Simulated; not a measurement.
`O[SiH](Cl)CCl` + `O[SiH2]O` → `O[SiH](O)C[SiH](O)Cl` + HCl  (formal exchange of groups at a C–Cl bond)

Gas-phase electronic energies from the program, PBE0-D4/def2-TZVP geometries. CCSD(T)/CBS is the MP2 limit (def2-TZVPP, def2-QZVPP) plus CCSD(T) − MP2 in def2-TZVPP, frozen cores. This one scheme is used for every species. Each species was taken in one conformer, which may not be the lowest.

`O[SiH](Cl)CCl`:

Z-matrix (Å, degrees):
```
Si
Cl 1 2.051
C 1 1.876 2 107.3
O 1 1.628 2 111.8 3 -121.4
H 1 1.476 2 108.4 3 120.8
Cl 3 1.787 1 108.7 2 -72.4
H 3 1.091 1 111.2 2 169.6
H 3 1.090 1 112.6 2 47.0
H 4 0.961 1 116.5 2 70.6
```

`O[SiH2]O`:

```xyz
7

O    -0.171    0.367   -1.393
Si    0.420    0.027    0.101
O    -0.736   -0.424    1.175
H    -0.554   -0.354   -1.896
H     1.343   -1.131    0.068
H     1.086    1.283    0.514
H    -1.387    0.232    1.430
```

`O[SiH](O)C[SiH](O)Cl`:

Z-matrix (Å, degrees):
```
Si
O 1 1.662
C 1 1.860 2 103.2
O 1 1.634 2 112.4 3 121.5
H 1 1.480 2 109.6 3 -122.3
H 2 0.959 1 117.4 3 179.6
Si 3 1.857 1 113.0 2 47.4
H 3 1.096 1 109.1 2 -72.1
H 3 1.094 1 109.1 2 170.4
H 4 0.963 1 116.2 2 -73.1
O 7 1.627 3 111.0 1 -58.3
Cl 7 2.085 3 106.4 1 62.2
H 7 1.475 3 115.2 1 178.8
H 11 0.968 7 113.0 3 35.8
```

HCl:

```xyz
2

Cl   -0.512   -0.257   -0.284
H     0.512    0.257    0.284
```

```tsv
species	HF/def2-TZVPP energy (Eh)
`O[SiH](Cl)CCl`	-1323.19579
`O[SiH2]O`	-441.17310
`O[SiH](O)C[SiH](O)Cl`	-1304.30524
HCl	-460.09908
```

Q: Work out ΔE.

A: ΔE = (-1304.30524) + (-460.09908) − (-1323.19579) − (-441.17310) = -0.03543 Eh = -22.2 kcal/mol. CCSD(T)/CBS gives -27.7 kcal/mol.

Largest T1 diagnostic among the species: 0.011.

In def2-TZVPP, CCSD(T) changes the Hartree–Fock value by −6.0 kcal/mol (the triples alone add −0.6 kcal/mol) and MP2 changes it by −6.5 kcal/mol. The D4 term adds −3.4 kcal/mol with B3LYP and −2.0 kcal/mol with PBE0; it sums over pairs of atoms, weighted by their polarisabilities, and B3LYP, whose exchange is more repulsive, gets the larger term. From PBE to PBE0 (25 % exact exchange), in def2-TZVPP and without D4, ΔE moves by −1.0 kcal/mol.

B3LYP here is the variant with VWN-RPA as its local correlation; programs differ in this.

Wall times of runs on species here (2 to 14 atoms): CCSD(T)/def2-QZVPP single point, 0.95 s on 2 threads; PBE0-D4/def2-TZVP vibrational analysis (2 runs), 1.5 to 27 s each on 2 to 4 threads; MP2/def2-QZVPP single point (3 runs), 4.9 to 30 s each on 2 to 4 threads, plus one NVIDIA H100 GPU for one of the runs; PBE0-D4/def2-TZVP relaxation (4 runs), 0.65 to 84 s each on 2 to 4 threads, plus one NVIDIA H100 GPU for one of the runs. They ran on various AMD EPYC and Arm Neoverse processors (where recorded). Some hosts and some GPUs were shared, and the program was a development build.
